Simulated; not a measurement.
Coulomb parameter of the 5f shell of neutral americium in the model configuration [Rn] 5f5 7s2 7p2, as a second difference U = [E(n + 0.5) + E(n - 0.5) - 2 E(n)] / (0.5)^2 with all orbitals relaxed. "Bare": the charge of the atom changes with n. "Screened": the 7p shell takes up the change at fixed total charge, which measures U(5f,5f) + U(7p,7p) - 2 U(5f,7p). All-electron calculation, scalar-relativistic Kohn-Sham, LDA (Slater exchange, Perdew-Wang correlation), spin-unpolarised, spherical densities, point nucleus. Program: a radial shooting solver on a logarithmic mesh with Libxc functionals. Estimate both.

Answer. U(bare) = 11.665 eV, U(screened by 7p) = 5.979 eV, against the Slater integral F0(5f,5f) = 20.541 eV with frozen orbitals. The step up makes a negative ion, whose loosely bound charge lowers the bare value.

Time and hardware: 5 timed runs behind this needed 0.14 to 0.16 s of wall time each (median 0.15 s), on one thread (processor not recorded).
